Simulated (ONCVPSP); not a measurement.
Logarithmic derivatives: Bi (Z = 83), ONCV

bismuth (Bi), optimised norm-conserving Vanderbilt (ONCV), made with ONCVPSP 4.0.1 (PBE, fully relativistic). Core [Xe], reference 4f14 5d10 6s2 6p1 (charge +2). Waves: 6s: rc 1.80 bohr, ncon 3, nbas 7, qcut 3.4 1/bohr, 2 projectors, debl 2.5 Ha; 6p: rc 2.05 bohr, ncon 4, nbas 8, qcut 4 1/bohr, 1 projector; 5d: rc 1.45 bohr, ncon 3, nbas 8, qcut 12.1 1/bohr, 2 projectors, debl 0.9 Ha; 4f: rc 0.75 bohr, ncon 3, nbas 8, qcut 23.7 1/bohr, 2 projectors, debl 2.4 Ha. Local part: polynomial inside 0.55 bohr (lpopt 5, dvloc0 4 Ha). Core correction: Teter function, fcfact 4, rcfact 1.15.

Open shells are filled in proportion to 2j + 1.

In the d channel the program set the typed energies aside and used -1.589, 0.250 Ha (j = l + 1/2; the other j can differ). In the f channel the program set the typed energies aside and used -6.146, 0.250 Ha (j = l + 1/2; the other j can differ).

The phase is arctan(r·R′/R) of the radial function R(r), unwrapped; energies in Ha, scanned from -8 to 5 Ha. A pole is an energy at which the radial function vanishes at the test radius. The pseudo phase is shifted by a multiple of π to meet the all-electron one at the reference energy, and phase errors are pseudo minus all-electron; the curves can meet again beyond the range given. Levels narrower than the energy grid can be missing from the lists of poles.

Question: For each channel, where are the poles, and over which energies does the pseudopotential scatter like the atom?

Answer:

| channel | radius (bohr) | reference energy (Ha) | poles, all-electron | poles, pseudo | unbroken range about the reference energy with phases within 0.05 rad | phase error 1 Ha above the reference energy (rad) |
| --- | --- | --- | --- | --- | --- | --- |
| s | 1.83 | -1.13 | -6.38, 1.93 | 1.93 | -6.0 to 4.1 | -0.000 |
| p3/2 | 2.08 | -0.68 | -3.87, 2.07 | -4.61, 1.49 | -3.3 to 1.3 | -0.023 |
| p1/2 | 2.08 | -0.78 | -4.80, 1.42 | -3.76, 1.25 | -3.6 to 2.1 | -0.006 |
| d5/2 | 1.47 | -1.59 | 0.08 | 0.08 | below 4.4 | +0.000 |
| d3/2 | 1.47 | -1.70 | -0.17 | -0.17 | below 4.5 | +0.000 |
| f7/2 | 0.76 | -6.15 | -4.44 | -4.44 | the whole range | +0.000 |
| f5/2 | 0.76 | -6.35 | -4.72 | -4.72 | the whole range | +0.000 |

Note: ghosts flagged at negative energy: s at -1399.6 eV, s at -288.6 eV, p3/2 at -904.6 eV, p3/2 at -126.1 eV, p1/2 at -892.0 eV and 1 more; GHOST(+) flagged for d5/2 at 218.3 eV, d3/2 at 238.9 eV. A true bound ghost makes a file unfit for plane-wave use.

Phases in the f7/2 channel:

```tsv
E (Ha)	all-electron	pseudo
-7.96	-0.253	-0.253
-7.24	-0.798	-0.799
-6.52	-1.153	-1.153
-5.80	-1.360	-1.360
-5.08	-1.490	-1.490
-4.36	-1.580	-1.580
-3.64	-1.649	-1.649
-2.92	-1.705	-1.705
-2.20	-1.755	-1.755
-1.48	-1.801	-1.801
-0.76	-1.847	-1.847
-0.04	-1.893	-1.893
0.68	-1.943	-1.943
1.40	-1.998	-1.998
2.12	-2.062	-2.062
2.84	-2.137	-2.136
3.56	-2.228	-2.227
4.28	-2.342	-2.340
5.00	-2.485	-2.483
```

Cost: the ONCVPSP run behind this took 11 s of wall time on one thread (processor not recorded).
